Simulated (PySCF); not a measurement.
**Worked example: entropy of an ideal gas**

B(F)3(OH2) (BF₃H₂O), SMILES FB(F)F.O (of its parts, which are bonded in the computed structure), neutral, multiplicity 1.

Geometry: B3LYP-D3(BJ)/def2-SVP.

B3LYP-D3(BJ)/def2-SVP run with PySCF gives the harmonic wavenumbers 121, 269, 272, 289, 459, 459, 609, 635, 710, 855, 1344, 1379, 1598, 3753, 3847 cm⁻¹ and the rotational temperatures 0.2409, 0.2200, 0.2158 K. The molar mass is 85.82 g/mol, the symmetry number 1, the spin multiplicity 1.

Task: Work out the entropy at 298.15 K and 1 atm in the rigid-rotor, harmonic-oscillator model.

Result: 
Translation (Sackur–Tetrode at 1 atm): S = R[1.5 ln M + 2.5 ln T − 1.16487] = 164.3 J/(mol K).
Rotation: q = (√π/σ) T^1.5/√(θA θB θC) = 85300, S = R[ln q + 3/2] = 106.9 J/(mol K).
Vibration: with u = 1.4388 ν/T, each mode gives R[u/(e^u − 1) − ln(1 − e^−u)]:
```
ν (cm⁻¹)  modes     u  S (J/(mol K))
--------  -----  ----  -------------
121           1  0.58          12.90
269           1  1.30           6.71
272           1  1.31           6.63
289           1  1.39           6.19
459           2  2.21           6.44
609           1  2.94           1.82
635           1  3.06           1.65
710           1  3.43           1.23
855           1  4.13           0.70
1344          1  6.49           0.10
1379          1  6.65           0.08
1598          1  7.71           0.03
```
The stiffer modes add less than 0.005 each. Sum 44.5 J/(mol K).
Spin: R ln 1 = 0.0 J/(mol K).
Total 315.6 J/(mol K); the program's own thermochemistry gives 315.7. Translation makes up 52 % and vibration 14 %. Anharmonicity, hindered rotation and orbital degeneracy are left out.
